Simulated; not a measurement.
Reactions of CH$_{8}$AlGaSi (`[CH3][AlH][SiH2][GaH2]`).

Computed with an electronic-structure code on PBE0-D4/def2-TZVP structures; ΔE is electronic, products minus reactants. CCSD(T)/CBS adds triple-zeta CCSD(T) − MP2 to the extrapolated MP2 energy (def2 sets, frozen cores). This one scheme is used for every species, atoms too. For atomizations the MP2-based limit and the directly extrapolated one differ by several kJ/mol either way, and by 10 to 25 for some Ge, Se and Sn compounds, so smaller differences from it don't rank the levels. Functionals use def2-TZVPP. Open shells (•) are unrestricted, without spin–orbit coupling. Spin–orbit coupling would lower the free atoms: a little for Al, C, Si; clearly for Ga. Bonds to Br, Ga, Se are less sure, by a few kJ/mol each and by 10 to 20 or more in all where they break to atoms, as the def2 sets lack core-valence functions. Scalar relativity is left out up to krypton. Each species was taken in one conformer, which may not be the lowest. Close contacts that the SMILES don't draw, and that count in the energies: H···Ga 1.98 Å in `[SiH3]B[S][GaH2]`; Br···Al 2.67 Å in `[CH3][AlH][SiH2]Br`; O···B 1.68 Å in `BCO`.

```tsv
reaction	B2PLYP (kJ/mol)	HF/CBS(def2) (kJ/mol)	PBE-D4 (kJ/mol)	CCSD(T)/CBS(def2) (kJ/mol)
`[CH3][AlH][SiH2][GaH2]` → Al• + C• + Ga• + 8 H• + Si•	3392	2623	3428	3457
`[CH3][AlH][SiH2][GaH2]` + H₂Se → `[CH3][AlH][SiH2][SeH]` + `[GaH3]`	-27	-43	-16	-26
`[CH3][AlH][SiH2][GaH2]` + `[SiH3]BS` → `[SiH3]B[S][GaH2]` + `[CH3][AlH][SiH3]`	-59	-54	-55	-64
`[CH3][AlH][SiH2][GaH2]` + `N=C=N` → `N=C=N[SiH2][GaH2]` + `[CH3][AlH2]`	-50	-73	-22	-43
`[CH3][AlH][SiH2][GaH2]` + HBr → `[CH3][AlH][SiH2]Br` + `[GaH3]`	-61	-68	-54	-61
`[CH3][AlH][SiH2][GaH2]` + `N=CO` → `O/C=[N]/[GaH2]` + `[CH3][AlH][SiH3]`	-12	-19	6	-5
`[CH3][AlH][SiH2][GaH2]` + `[CH3][AlH][OH]` → `[CH3][AlH][O][SiH2][GaH2]` + `[CH3][AlH2]`	-78	-110	-46	-71
`[CH3][AlH][SiH2][GaH2]` + `C[SiH](C)C` → `C[Si](C)(C)[GaH2]` + `[CH3][AlH][SiH3]`	30	30	30	29
`[CH3][AlH][SiH2][GaH2]` + `BCO` → `BC[O][GaH2]` + `[CH3][AlH][SiH3]`	-41	-76	-14	-32
`[CH3][AlH][SiH2][GaH2]` + CH₃OH → `CO[SiH2][AlH][CH3]` + `[GaH3]`	-41	-63	-18	-35
```

Largest T1 diagnostic: 0.018, for Al•.

Wall-clock times of runs on species here (2 to 16 atoms): PBE-D4/def2-TZVPP single point (22 runs), 0.55 to 4.5 s each on 2 to 4 threads, plus one NVIDIA H100 GPU for 2 of the runs; PBE0-D4/def2-TZVP vibrational analysis (19 runs), 3.5 s to 4.1 min each on 2 to 4 threads, plus one NVIDIA H100 GPU for 2 of the runs. They ran on various AMD EPYC, Arm Neoverse and Intel Xeon processors (where recorded). Some hosts and some GPUs were shared, and the program was a development build.
